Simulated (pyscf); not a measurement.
Optimised with ωB97X-D3(BJ)/def2-SVP in PySCF.

Question: BiH₃ + Cl–Sb(Cl)–Cl -> Cl–BiH₂ + Cl–SbH–Cl
Surface: singlet. Broken: Bi–H, Cl–Sb. Formed: Bi–Cl, H–Sb. Give ΔE‡ and ΔE from PBE/def2-TZVP, relative to the separated reactants.

Answer: ΔE‡ = 0.83 eV, ΔE = +0.22 eV. ωB97M-D3(BJ)/def2-TZVP gives 0.98 eV and +0.17 eV. Zero-point energy shifts the barrier by +0.05 eV. It is a four-centre exchange, with an imaginary mode of 129i cm⁻¹. On the reactant side the descent ends in an adduct with a Bi–Sb, H–Sb contact, 0.55 eV over the separated species and 0.06 eV under the saddle at ωB97X-D3(BJ)/def2-TZVP. On the product side the descent ends in a bound adduct, 0.50 eV under the separated products and 0.97 eV under the saddle at ωB97X-D3(BJ)/def2-TZVP. What is counted as formed (H–Sb) is already present as a longer contact in the reactant adduct; forming that adduct is a step of its own. At ωB97X-D3(BJ)/def2-TZVP the barrier from the zero used here is 0.61 eV. One saddle was located; it need not be the lowest between these sides. Elements past Kr carry the def2 core potentials, without spin-orbit coupling.
